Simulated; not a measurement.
Reactions of CH6BNSi, SMILES `C=NB[SiH3]`.

Computed with an electronic-structure code on PBE0-D4/def2-TZVP structures; ΔE is electronic, products minus reactants. CBS: MP2 limit from def2 TZ/QZ plus the TZ coupled-cluster correction, frozen cores. This one scheme is used for every species. DFT in def2-TZVPP. Elements past krypton have def2 core potentials. For Sb outer-core shells are correlated without core-valence functions, which leaves a few kJ/mol of doubt a bond. Each species was taken in one conformer, which may not be the lowest.

```json
{"reaction": "`C=NB[SiH3]` + CH₃NH₂ → `CNB[SiH3]` + `C=N`", "CCSD(T)/CBS(def2) (kJ/mol)": "-32"}
{"reaction": "`C=NB[SiH3]` + `[AlH2][SiH2]Cl` → `[AlH2][SiH]([SiH3])Cl` + `BN=C`", "CCSD(T)/CBS(def2) (kJ/mol)": "?"}
{"reaction": "`C=NB[SiH3]` + `[SiH3]C1=CN1` → `[SiH3]C1=CN1[SiH3]` + `BN=C`", "CCSD(T)/CBS(def2) (kJ/mol)": "-31"}
{"reaction": "`C=NB[SiH3]` + `CNC` → `CN(C)B[SiH3]` + `C=N`", "CCSD(T)/CBS(def2) (kJ/mol)": "?"}
{"reaction": "`C=NB[SiH3]` + `O[Si]S` → `[SiH3]O[Si]S` + `BN=C`", "CCSD(T)/CBS(def2) (kJ/mol)": "-106"}
{"reaction": "`C=NB[SiH3]` + `[CH3][SbH2]` → `[SiH3][CH2][SbH2]` + `BN=C`", "CCSD(T)/CBS(def2) (kJ/mol)": "?"}
{"reaction": "`C=NB[SiH3]` + `[NH2][AlH2]` → `C=N[BH][AlH][NH2]` + SiH₄", "CCSD(T)/CBS(def2) (kJ/mol)": "7"}
{"reaction": "`C=NB[SiH3]` + `O[SiH3]` → `[SiH3]BO[SiH3]` + `C=N`", "CCSD(T)/CBS(def2) (kJ/mol)": "-5"}
{"reaction": "`C=NB[SiH3]` + `OBN[SiH3]` → `OBN([SiH3])[SiH3]` + `BN=C`", "CCSD(T)/CBS(def2) (kJ/mol)": "-55"}
{"reaction": "`C=NB[SiH3]` + H₂O → `OB[SiH3]` + `C=N`", "CCSD(T)/CBS(def2) (kJ/mol)": "-5"}
```

(1) Fill in the missing values. (An estimate is asked.)

Largest T1 diagnostic: 0.017, for `C=N[BH][AlH][NH2]`.

## Answers

(1) Computed: `C=NB[SiH3]` + `[AlH2][SiH2]Cl` → `[AlH2][SiH]([SiH3])Cl` + `BN=C`: -14.7 kJ/mol; `C=NB[SiH3]` + `CNC` → `CN(C)B[SiH3]` + `C=N`: -35.4 kJ/mol; `C=NB[SiH3]` + `[CH3][SbH2]` → `[SiH3][CH2][SbH2]` + `BN=C`: -12.4 kJ/mol.

Wall-clock times of runs on species here (3 to 15 atoms): PBE0-D4/def2-TZVPP single point (24 runs), 0.2 to 6.5 s each on 2 to 4 threads; PBE0-D4/def2-TZVP relaxation (24 runs), 0.8 s to 3.1 min each on 2 to 4 threads; CCSD(T)/def2-TZVPP single point (24 runs), 0.3 s to 9.9 min each on 2 to 4 threads, plus one NVIDIA H100 GPU for one of the runs; PBE0-D4/def2-TZVP vibrational analysis (21 runs), 0.8 s to 4.3 min each on 2 to 4 threads. They ran on various AMD EPYC, Arm Neoverse and Intel Xeon processors (where recorded). Some hosts and some GPUs were shared with other jobs. The program was a development build.
